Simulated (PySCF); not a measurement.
Isomers of C8H7F.

All values: CAM-B3LYP/def2-SVPD (PySCF) at GFN2-xTB geometries, gas phase, one conformer each. Core orbitals are frozen in the response; Δα² is half the sum of the squared differences of the principal polarisabilities.

Question: Rank by dipole moment, lowest first.
A. `[CH:1]#[C:2]/[CH:3]=[C:4]([F:5])\[CH:6]=[CH:7]\[CH:8]=[CH2:9]` with C3–C4–C6–C7 180°, C6–C7–C8–C9 180°
B. `C#CC1=CC(C)=C[C@@H]1F`
C. `[F:1]/[CH:2]=[CH:3]\[C:4]1=[CH:5][C@@H:6]2[C@@H:7]3[C@H:8]1[C@H:9]23` with C2–C3–C4–C5 180°
D. `[CH:1]#[C:2]/[C:3]([F:4])=[CH:5]\[CH:6]=[CH:7]/[CH:8]=[CH2:9]` with C3–C5–C6–C7 180°, C6–C7–C8–C9 180°
E. `C#CC#C/C(C)=C(/C)F`
F. `[CH2:1]=[C:2]1[CH:3]=[CH:4]/[C:5]1=[CH:6]/[CH:7]=[CH:8]/[F:9]` with C5–C6–C7–C8 180°

Answer: C (1.19 D), A (1.53 D), D (1.89 D), F (2.21 D), B (2.53 D), E (2.71 D).

Question: Rank by HOMO energy, highest first.
A. `C#CC#C/C(C)=C(/C)F`
B. `C#CC(F)=C1CC=CC1`
C. `C#C[C@H]1C/C(=C/F)C1=C`
D. `[CH:1]#[C:2]/[CH:3]=[C:4]([F:5])\[CH:6]=[CH:7]\[CH:8]=[CH2:9]` with C3–C4–C6–C7 180°, C6–C7–C8–C9 180°
E. `[F:1]/[CH:2]=[CH:3]\[C:4]1=[CH:5][C@@H:6]2[C@@H:7]3[C@H:8]1[C@H:9]23` with C2–C3–C4–C5 180°

Answer: E (-7.08 eV), D (-7.49 eV), A (-7.62 eV), B (-7.89 eV), C (-8.02 eV).

Question: Rank by HOMO–LUMO gap, highest first.
A. `C#CC1=CC(C)=C[C@@H]1F`
B. `[CH:1]#[C:2]/[CH:3]=[C:4]([F:5])\[CH:6]=[CH:7]\[CH:8]=[CH2:9]` with C3–C4–C6–C7 180°, C6–C7–C8–C9 180°
C. `C/C(=C(/C#CC#C)C)F`
D. `FC(C#C)=C1CC=CC1`
E. `FC12C=CC(C=C1)C=C2`
F. `[CH2:1]=[C:2]1[CH:3]=[CH:4]/[C:5]1=[CH:6]/[CH:7]=[CH:8]/[F:9]` with C5–C6–C7–C8 180°

Answer: E (8.40 eV), D (8.13 eV), C (7.33 eV), F (7.13 eV), A (6.85 eV), B (6.38 eV).

All values together:

```
                               SMILES  μ (D)  HOMO (eV)  LUMO (eV)  α (Å³)  Δα (Å³)
                   C#C/C=C(F)\C=C\C=C   1.53      -7.49      -1.11   17.82    20.50
                C#CC1=CC(C)=C[C@@H]1F   2.53      -7.62      -0.78   14.10    10.16
                   C#C/C(F)=C\C=C/C=C   1.89      -7.39      -0.95   17.70    21.51
            C#CC1=C[C@@H]2C[C@]2(F)C1   1.42      -7.97       0.12   13.17     8.09
                   C=C1C=C/C1=C/C=C/F   2.21      -7.40      -0.27   15.92    13.57
               C#C[C@H]1C/C(=C/F)C1=C   1.50      -8.02      -0.17   13.73     6.29
                     C#CC(F)=C1CC=CC1   2.08      -7.89       0.24   13.66     9.32
F/C=C\C1=C[C@@H]2[C@@H]3[C@H]1[C@H]23   1.19      -7.08       0.29   13.12     7.73
                   FC12C=CC(C=C1)C=C2   2.20      -7.73       0.66   11.59     2.91
                   C#CC#C/C(C)=C(/C)F   2.71      -7.62      -0.29   16.24    17.83
```

Conformers: `[CH:1]#[C:2]/[CH:3]=[C:4]([F:5])\[CH:6]=[CH:7]\[CH:8]=[CH2:9]` with C3–C4–C6–C7 180°, C6–C7–C8–C9 180°; `[CH:1]#[C:2]/[C:3]([F:4])=[CH:5]\[CH:6]=[CH:7]/[CH:8]=[CH2:9]` with C3–C5–C6–C7 180°, C6–C7–C8–C9 180°; `[CH2:1]=[C:2]1[CH:3]=[CH:4]/[C:5]1=[CH:6]/[CH:7]=[CH:8]/[F:9]` with C5–C6–C7–C8 180°; `[F:1]/[CH:2]=[CH:3]\[C:4]1=[CH:5][C@@H:6]2[C@@H:7]3[C@H:8]1[C@H:9]23` with C2–C3–C4–C5 180°.

Cost: 10 timed runs behind this (TDDFT CAM-B3LYP/def2-SVPD; inputs of 16 atoms) needed 48 s to 3.4 min of wall time each (median 77 s), on one thread of various AMD EPYC, Arm Neoverse and Intel Xeon processors (where recorded). Some hosts were shared with other jobs.
